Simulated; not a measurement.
Results of a calculation; reference values are marked as such.
The tin ion Sn3+, 47 electrons, occupied as [Ar] 3d10 4s2 4p5.5 4d10 5s1 5p0.5 (fractional occupations, a model configuration).

Code: a radial shooting solver on a logarithmic mesh with Libxc functionals. Model: scalar-relativistic Kohn-Sham, PBE, spin-polarised, spherical densities, finite nucleus; open shells are filled with parallel spins first (spin-orbit coupling, left out, can overturn this in heavy ions); Fermi nuclear charge, rms radius 4.6519 fm.

Energy parts (hartree):
part                        energy
total                  -6173.43864
kinetic                 6445.32651
electron-nucleus      -14869.84624
Hartree                 2414.79206
exchange-correlation    -163.71097

Orbitals (lengths in bohr, moments of r in powers of bohr; <r^-3> diverges for s and p1/2):
| orbital | occ. | eigenvalue (hartree) | <r^-3> |
|---|---|---|---|
| 1s up | 1 | -1067.522 | - |
| 1s down | 1 | -1067.515 | - |
| 2s up | 1 | -162.2595 | - |
| 2s down | 1 | -162.2552 | - |
| 2p up | 3 | -145.8024 | 4697 |
| 2p down | 3 | -145.7960 | 4697 |
| 3s up | 1 | -32.35407 | - |
| 3s down | 1 | -32.34692 | - |
| 3p up | 3 | -26.97470 | 869.8 |
| 3p down | 3 | -26.96674 | 869.8 |
| 3d up | 5 | -18.69127 | 119.6 |
| 3d down | 5 | -18.68342 | 119.6 |
| 4s up | 1 | -6.18396 | - |
| 4s down | 1 | -6.15621 | - |
| 4p up | 3 | -4.55042 | 158.6 |
| 4p down | 2.5 | -4.52258 | 158.6 |
| 4d up | 5 | -2.17488 | 15.29 |
| 4d down | 5 | -2.14322 | 15.40 |
| 5s up | 1 | -1.40653 | - |
| 5s down | 0 | -1.34387 | - |
| 5p up | 0.5 | -1.05565 | 19.39 |
| 5p down | 0 | -0.99125 | 19.51 |
| 5d up | 0 | -0.61445 | 1.531 |
| 6s up | 0 | -0.57852 | - |
| 4f up | 0 | -0.41138 | 0.1383 |

The highest occupied level is 5p up at -28.726 eV. The configuration is held as typed, so some empty levels lie below it. Summed over all electrons, <r^2> = 30.13 bohr^2, which gives a Langevin (diamagnetic) susceptibility term of -23.9 x 10^-6 cm^3/mol. The electron density at the nucleus is 1.966e+05 e/bohr^3 (large components only).

Run time: the calculation behind this took 0.25 s of wall time on one thread of Arm Neoverse V1. The host was shared with other jobs.
